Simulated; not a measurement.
The numbers below are computed, except where a source is named.
Q: These are the eigenvalues of the occupied orbitals of an atom or ion with whole-number occupations (eV). Level of theory: scalar-relativistic Kohn-Sham, PBE, spin-polarised, spherical densities, finite nucleus; Fermi nuclear charge, rms radius of each element as measured or else 0.836 A^(1/3) + 0.57 fm (a radial shooting solver on a logarithmic mesh with Libxc functionals).

orbital  eigenvalue
1s up     -153751.1
1s down   -153751.1
2s up     -30086.95
2s down   -30086.94
2p up     -23833.20
2p down   -23833.19
3s up     -7862.380
3s down   -7862.378
3p up     -6169.081
3p down   -6169.079
3d up     -4950.757
3d down   -4950.751
4s up     -2131.286
4s down   -2131.275
4p up     -1580.956
4p down   -1580.945
4d up     -1116.546
4d down   -1116.534
4f up     -656.0880
4f down   -656.0777
5s up     -500.7455
5s down   -500.7233
5p up     -322.6712
5p down   -322.6569
5d up     -161.3423
5d down   -161.3267
6s up      -73.9778
6s down    -73.7777
6p up      -33.2691
6p down    -32.8433
5f up      -15.0723
5f down    -14.9467
6d up       -4.0227
7p up       -2.8334

Which element is it, and in what charge state? The configuration may be excited. Open shells, if any, are filled with parallel spins first.

A: Z = 103, lawrencium, charge 0: Lr in [Rn] 5f14 6d1 7p2. The list shows which subshells hold electrons but not how many an open one holds; the 1s level, -5650.2 hartree, gives Z - s = 106.3 by -(Z - s)^2/2, which with screening and relativity narrows Z to a few neighbours, and the depths of the outer levels then fix element, charge and occupations together.

The calculation behind this took 0.35 s on one thread (processor not recorded).
